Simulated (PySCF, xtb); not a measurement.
C4H5, SMILES C=[C]C=C (connectivity only; charge and spin as stated), charge +1, multiplicity 1.

xtb 6.7.1 with GFN2-xTB at its own geometry gives an orbital gap of 2.48 eV.

Geometry: B3LYP-D3(BJ)/def2-SVP. The spin state was assumed, not searched. The isomer is the one that the SMILES or the coordinates give; other isomers of the formula were not compared. One conformer was computed; it need not be the lowest.

**Question.** What does PySCF with ωB97X/def2-TZVPD give? (An estimate is asked for; the answer gives what the named calculation found.)

**Answer.** gap 9.69 eV (levels -16.95 and -7.26 eV).
